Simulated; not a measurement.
AlMe2(NH2) (C2H8AlN). The state is a singlet with charge 0. Geometry PBE0-D4/def2-SVP, basis def2-TZVP.

Cartesian coordinates in Å:
```
Al -0.1042 0.1100 0.1134
C 1.0840 -1.2195 0.9239
C -0.2546 0.3519 -1.8244
N -1.0879 1.1383 1.1811
H 1.0384 -1.2277 2.0248
H 2.1348 -1.0400 0.6369
H 0.8387 -2.2375 0.5745
H -0.9612 1.1485 -2.1085
H -0.5895 -0.5783 -2.3157
H 0.7236 0.6012 -2.2710
H -1.0873 1.0983 2.1940
H -1.7349 1.8548 0.8711
```

| run | HOMO (eV) | LUMO (eV) |
| --- | --- | --- |
| A | -7.38 | 0.61 |
| B | -7.18 | 0.33 |
| C | -10.59 | 2.66 |
| D | -9.69 | 2.08 |
| E | -6.08 | 0.00 |
| F | -5.80 | -0.42 |

**Question.** The runs used HF, PBE, PBE0, r2SCAN, r2SCAN0, ωB97X-V. Estimate which is which.

**Answer.** A r2SCAN0 (25 % exact exchange); B PBE0 (25 % exact exchange); C HF (100 % exact exchange); D ωB97X-V (range-separated); E r2SCAN (0 % exact exchange); F PBE (0 % exact exchange). Exact exchange lowers occupied and raises empty levels; among semilocal functionals meta-GGAs tend to open the gap a little, and such runs are hard to tell apart. The gap grows from 5.39 eV (PBE) to 13.25 eV (HF).

Timing: 6 timed runs behind this (inputs of 12 atoms) took 1.7 to 6 s of wall time each (median 2.4 s), on 2 threads of Intel Xeon 6975P-C. For example: PBE0-D4/def2-TZVP single point, 2.4 s; wB97X-V/def2-TZVP single point, 6 s. This isn't a like-for-like benchmark. The hosts were shared, and the program was a development build.
